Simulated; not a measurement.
Reaction (substitution at a C–C bond): `CCC(C)F` + `[CH3][Sn][OH]` → `C[O][Sn][CH3]` + `CCCF`

Gas-phase electronic energies from the program, PBE0-D4/def2-TZVP geometries. CBS: MP2 limit from def2 TZ/QZ plus the TZ coupled-cluster correction, frozen cores. DFT in def2-TZVPP. B3LYP here is the variant with VWN-RPA as its local correlation; programs differ in this. Elements past krypton have def2 core potentials. For Sn outer-core shells are correlated without core-valence functions, which leaves a few kJ/mol of doubt a bond. One conformer a species, not always the lowest.

`CCC(C)F`:

```xyz
14

C    -1.820   -0.372    0.565
C    -0.666   -0.080   -0.376
C     0.653    0.111    0.338
C     1.806    0.419   -0.584
F     0.955   -1.060    1.037
H    -2.752   -0.515    0.014
H    -1.629   -1.276    1.146
H    -1.973    0.451    1.269
H    -0.868    0.827   -0.956
H    -0.547   -0.895   -1.099
H     0.553    0.897    1.098
H     1.636    1.366   -1.100
H     1.915   -0.369   -1.333
H     2.737    0.495   -0.020
```

`[CH3][Sn][OH]`:

```xyz
7

C    -0.830   -0.454    0.104
Sn    0.302    1.120    1.134
O     1.832    1.082   -0.130
H    -1.036   -0.144   -0.926
H    -1.779   -0.678    0.595
H    -0.233   -1.371    0.065
H     1.745    0.444   -0.843
```

`C[O][Sn][CH3]`:

```xyz
10

C    -0.589   -0.948   -1.199
O     0.799   -1.010   -1.035
Sn    1.964   -0.067    0.257
C     0.397    1.063    1.300
H    -0.831   -0.632   -2.221
H    -1.077   -0.250   -0.507
H    -1.031   -1.939   -1.045
H    -0.336    0.388    1.752
H    -0.136    1.722    0.608
H     0.839    1.674    2.090
```

`CCCF`:

```xyz
11

C    -0.667    0.452    1.005
C    -0.349    0.226   -0.463
C     0.926   -0.547   -0.681
F     0.822   -1.816   -0.131
H    -0.766   -0.499    1.531
H    -1.601    1.004    1.126
H     0.126    1.025    1.496
H    -1.169   -0.308   -0.953
H    -0.245    1.185   -0.984
H     1.778   -0.053   -0.199
H     1.143   -0.669   -1.746
```

Question: Is it downhill or uphill in electronic energy at CCSD(T)/CBS, and by how much? (An estimate is asked.)

Answer: The calculation gave: Uphill: ΔE = +0.80 eV.

Question: What do these levels give: PBE-D4, revPBE-D4, r2SCAN-D4, B3LYP-D4, ωB97X-V, ωB97M-V, revPBE, r2SCANh, SCS-MP2/def2-TZVPP, CCSD(T)/def2-TZVPP, HF/def2-QZVPP, HF/CBS(def2)? (Estimate.)

Answer: The calculation gave: PBE-D4 0.72, revPBE-D4 0.71, r2SCAN-D4 0.77, B3LYP-D4 0.68, ωB97X-V 0.75, ωB97M-V 0.79, revPBE 0.70, r2SCANh 0.78, SCS-MP2/def2-TZVPP 0.77, CCSD(T)/def2-TZVPP 0.77, HF/def2-QZVPP 0.69, HF/CBS(def2) 0.69 eV.

Question: What do rigid-rotor, harmonic-oscillator terms from PBE0-D4/def2-TZVP frequencies (298.15 K, 1 bar) make of the CCSD(T)/CBS value? (An estimate is asked.)

Answer: the program gave: ΔZPE = +0.01 eV, ΔH = +0.82 eV, ΔS = 9 J/(mol·K), ΔG = +0.79 eV.

Largest T1 diagnostic among the species: 0.017.

In def2-TZVPP, CCSD(T) changes the Hartree–Fock value by +0.08 eV (the triples alone add −0.00 eV) and MP2 changes it by +0.13 eV. From PBE to PBE0 (25 % exact exchange), in def2-TZVPP and without D4, ΔE moves by +0.04 eV. At CCSD(T), def2-SVP lies −0.13 eV from the extrapolated value and def2-TZVPP −0.03 eV.

Wall times of runs on species here (7 to 14 atoms): revPBE-D4/def2-TZVPP single point (4 runs), 1.4 to 3.6 s each on 2 to 4 threads; B3LYP-D4/def2-TZVPP single point (4 runs), 2.3 to 7 s each on 2 to 4 threads; CCSD(T)/def2-SVP single point (4 runs), 1.9 to 11 s each on 2 to 4 threads; wB97M-V/def2-TZVPP single point (4 runs), 4.8 to 16 s each on 2 to 4 threads; CCSD(T)/def2-TZVPP single point (4 runs), 4.1 s to 5.3 min each on 2 to 4 threads, plus one NVIDIA H100 GPU for 2 of the runs; PBE0-D4/def2-TZVP vibrational analysis (4 runs), 45 s to 3.2 min each on 2 to 4 threads, plus one NVIDIA H100 GPU for one of the runs. They ran on AMD EPYC 7R13 or Intel Xeon Platinum 8175M (where recorded). Some hosts and some GPUs were shared, and the program was a development build.
